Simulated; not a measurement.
The numbers below are computed, except where a source is named.
Cf XCV, 4 electrons, occupied as [He] 2s2.

Level of theory: non-relativistic Kohn-Sham, PBE, spin-polarised, spherical densities, point nucleus; relativity is left out, which matters for an element this heavy (a radial shooting solver on a logarithmic mesh with Libxc functionals).

Energy parts (eV):
total: -322489.12
kinetic: 322486.04
electron-nucleus: -649136.76
Hartree: 6313.89
exchange-correlation: -2152.28

Orbitals (lengths in bohr, moments of r in powers of bohr):
1s: occ. 2; eigenvalue (eV) -127310.0; <r^2> 0.0003157
2s: occ. 2; eigenvalue (eV) -31074.10; <r^2> 0.004511

The highest occupied level is 2s at -31074 eV. Virial ratio -V/T = 2.00001. For comparison, the ionisation energy in NIST's Atomic Spectra Database is 37900 eV (theoretical). In exact Kohn-Sham theory the highest level is minus the ionisation energy, but local and semilocal functionals leave it too shallow, through self-interaction and a potential that decays too fast; potentials with the right tail come closer. The density falls to 0.001 e/bohr^3 at r = 0.24 bohr. Summed over all electrons, <r^2> = 0.009653 bohr^2, which gives a Langevin (diamagnetic) susceptibility term of -0.00764 x 10^-6 cm^3/mol. The electron density at the nucleus is 6.67e+05 e/bohr^3.

The calculation behind this took 0.04 s of wall time on one thread (processor not recorded).
